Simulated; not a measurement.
The program was given this input:
Input:
```yaml
crystal:
  periodic: [false, false, false]
  atoms:
    - {symbol: Si, position_ang: [-0.00000000, -0.00000000, -0.54858235]}
    - {symbol: O, position_ang: [0.00000000, 0.00000000, 3.97722206]}
basis:
  gaussian:
    orbitals: def2-SV_P_.json
hamiltonian:
  xc: pbe0
```
The basis file holds def2-SV(P) in the JSON format of the Basis Set Exchange. The Si–O bond is stretched to three times its length, and the run ended on a closed-shell singlet (S² = 0). This isn't the ground state at such a distance, where the molecule separates into two open-shell atoms, each a triplet.

### Question
What is the computed total energy (PBE0/def2-SV(P) run with an electronic-structure code)?

### Answer
-363.9374 Eh

### Question
Estimate the number of basis functions that PBE0/def2-SV(P) returns for this input.

### Answer
32
